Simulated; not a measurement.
Cd(OMe)2 (C₂H₆CdO₂). Charge 0, multiplicity 1. Geometry B3LYP-D4/def2-SVP.

```csv
atom,x (Å),y (Å),z (Å)
Cd1,0.0025,-0.0025,-0.0041
O2,1.3970,-0.7564,1.1754
C3,1.2632,-1.9784,1.8472
H4,0.4108,-2.0107,2.5588
H5,2.1788,-2.1534,2.4446
H6,1.1545,-2.8534,1.1713
O7,-1.3919,0.7513,-1.1838
C8,-1.2638,1.9790,-1.8462
H9,-1.1466,2.8484,-1.1646
H10,-2.1856,2.1603,-2.4323
H11,-0.4189,2.0157,-2.5665
```

In the def2 sets Cd takes a core potential, while STO-3G treats all electrons; there is no spin–orbit coupling. B3LYP takes the VWN-RPA correlation.

**Question.** Estimate the orbital energies around the gap (eV) with HF/STO-3G, PBE-D4/def2-SVP, PBE-D4/def2-TZVP, B3LYP-D4/def2-TZVP, PBE0-D4/def2-TZVPD.

**Answer.** 
| orbital | HF/STO-3G | PBE-D4/def2-SVP | PBE-D4/def2-TZVP | B3LYP-D4/def2-TZVP | PBE0-D4/def2-TZVPD |
| --- | --- | --- | --- | --- | --- |
| HOMO−5 | -12.04 | -9.90 | -10.04 | -11.31 | -11.63 |
| HOMO−4 | -10.30 | -9.44 | -9.58 | -10.87 | -11.17 |
| HOMO−3 | -7.88 | -6.29 | -6.53 | -7.67 | -7.90 |
| HOMO−2 | -7.31 | -6.01 | -6.23 | -7.35 | -7.60 |
| HOMO−1 | -7.19 | -5.75 | -5.96 | -7.26 | -7.52 |
| HOMO | -7.16 | -5.29 | -5.54 | -6.84 | -7.10 |
| LUMO | 8.42 | -2.23 | -2.41 | -1.84 | -1.59 |
| LUMO+1 | 8.62 | -0.89 | -0.99 | -0.60 | -0.37 |
| LUMO+2 | 8.92 | -0.67 | -0.76 | -0.38 | -0.14 |
| LUMO+3 | 16.88 | 1.44 | 1.03 | 1.47 | 0.82 |
| LUMO+4 | 18.95 | 1.66 | 1.11 | 1.57 | 0.96 |
| LUMO+5 | 19.05 | 2.72 | 1.92 | 2.48 | 1.61 |

Time and hardware: 5 timed runs behind this (inputs of 11 atoms) took 0.3 to 3.2 s of wall time each (median 1.6 s), on 4 threads of Arm Neoverse V1. For example: PBE-D4/def2-SVP single point, 1 s; PBE-D4/def2-TZVP single point, 1.6 s; PBE0-D4/def2-TZVPD single point, 3.1 s; B3LYP-D4/def2-TZVP single point, 3.2 s. This isn't a like-for-like benchmark. The hosts were shared, and the program was a development build.
